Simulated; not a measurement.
`[CH3][Sn]([NH2])([F])[F]` + H₂Se → `[NH2][Sn]([F])([F])[SeH]` + CH₄ at 500 K and 1 bar (ligand exchange at the Sn–C bond).

Program: an electronic-structure code. Geometries: PBE0-D4/def2-TZVP. ΔE: electronic, gas phase. CCSD(T)/CBS adds triple-zeta CCSD(T) − MP2 to the extrapolated MP2 energy (def2 sets, frozen cores). This one scheme is used for every species. Elements past krypton have def2 core potentials. For Se, Sn outer-core shells are correlated without core-valence functions, which leaves a few kJ/mol of doubt a bond. Scalar relativity is left out up to krypton. Each species was taken in one conformer, which may not be the lowest.

```
                   species  CCSD(T)/CBS energy (Eh)  H − E (kJ/mol)  S (J/(mol·K))
`[CH3][Sn]([NH2])([F])[F]`               -509.47039           224.3          468.8
                      H₂Se              -2401.89790            53.1          237.8
`[NH2][Sn]([F])([F])[SeH]`              -2870.93850           149.9          467.4
                       CH₄                -40.46206           135.6          206.8
```

H − E and S are ideal-gas, rigid-rotor, harmonic terms from PBE0-D4/def2-TZVP, for one conformer and one mirror image of each species. 1 Eh = 2625.50 kJ/mol, R = 8.31446 J/(mol·K).

Question: By hand: ΔE, ΔH, ΔS and ΔG.

Answer: ΔE = (-2870.93850) + (-40.46206) − (-509.47039) − (-2401.89790) = -0.03227 Eh = -84.7 kJ/mol. Δ(H − E) = 149.9 + 135.6 − 224.3 − 53.1 = 8.1, so ΔH = -76.6 kJ/mol. ΔS = 467.4 + 206.8 − 468.8 − 237.8 = -32.4 J/(mol·K). ΔG = -76.6 − 500 × (-32.4)/1000 = -60.4 kJ/mol.

Question: By hand: the equilibrium constant, and the temperature at which ΔG would vanish if ΔH and ΔS stayed fixed.

Answer: log₁₀ K = −ΔG/(RT ln 10) = 6.3. ΔG = 0 at ΔH/ΔS = 2364 K.

ΔH outweighs TΔS. A doubt of 5 kJ/mol in ΔE shifts log₁₀ K by 0.5 here. Other conformers and mirror images would add mixing entropy, several J/(mol·K) or more a flexible species. Modes under 60 cm⁻¹, often nearly free rotors, make the harmonic entropy too high. These are equilibria of isolated gas molecules and say nothing of rates. Largest T1 diagnostic: 0.013 (customary marks: 0.02 for closed shells, 0.045 for open ones).

Wall-clock times of runs on species here (3 to 10 atoms): PBE0-D4/def2-TZVP relaxation (4 runs), 0.85 to 75 s each; PBE0-D4/def2-TZVP vibrational analysis (4 runs), 1.7 to 58 s each. They ran on 2 to 4 threads of AMD EPYC 7R13 or AMD EPYC 9R45 (where recorded). Some hosts were shared with other jobs. The program was a development build.
